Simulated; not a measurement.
The gradient vanishes at this geometry of Mg(Me).

```xyz
5

Mg    -1.6532    -0.4833    -0.8806
C      0.1699     0.0497     0.0905
H      0.6074    -0.8304     0.5862
H     -0.0162     0.8264     0.8480
H      0.8921     0.4376    -0.6440
```
Charge 0, spin multiplicity 2.

Is this stationary point a minimum or a saddle point for PBE/def2-TZVP, unrestricted? Give the evidence from the Hessian.

Minimum. Modes (cm⁻¹): 474, 492, 492, 1040, 1387, 1387, 2953, 3048, 3048. At this point <S²> = 0.75.
